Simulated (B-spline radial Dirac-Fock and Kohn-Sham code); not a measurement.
Model: ΔSCF Dirac-Fock with Breit, self-energy and vacuum polarisation, finite nucleus, configuration average. Program: a radial B-spline solver. Free atoms and ions in their tabulated ground configurations, energies from the vacuum level.

**Question.** Order these levels by binding energy, lowest first.
A. U⁶⁺ 3d3/2
B. Bh⁺ 3d3/2
C. Np⁷⁺ 3d3/2
D. Ta⁴⁺ 3p1/2
E. Bk³⁺ 3d5/2
F. Th 3s

**Answer.** D (2524.2 eV), A (3817.7 eV), C (3958.3 eV), E (4165.6 eV), F (5200.1 eV), B (5810.1 eV).

Values without a named source are computed, but for edge energies of neutral atoms, which are taken from tables.
